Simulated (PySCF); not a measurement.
C₂H₈N₂Si₂, SMILES N[Si@@H]1C=N[C@H]1[SiH3].

Geometry optimised at PBE0-D3(BJ)/def2-SVP. The structure was generated by enumeration; whether it is a known compound was not checked. The values are those of a single conformer.

Two levels are set side by side: TDA-PBE/def2-SVPD (PySCF) and TDA-M06-2X/def2-SVPD (PySCF). Vertical, same geometry. The lowest singlet is HOMO→LUMO 98 % with PBE and HOMO→LUMO 83 % with the other functional; states are paired by order. Differences are taken from unrounded values.

| quantity | TDA-PBE |
|---|---|
| lowest singlet excitation (eV) | 3.91 |
| lowest triplet excitation (TDA) (eV) | 3.09 |

### Question
These are the TDA-PBE values. What does TDA-M06-2X give? (An estimate is asked for; the answer gives what the named calculation found.)

### Answer

```csv
quantity,TDA-M06-2X,TDA-PBE minus TDA-M06-2X
lowest singlet excitation (eV),3.99,-0.08
lowest triplet excitation (TDA) (eV),3.26,-0.17
```

Rough cost on one machine, each run with all the roots and properties that it gave: TDA-M06-2X against TDA-PBE about 10 times.
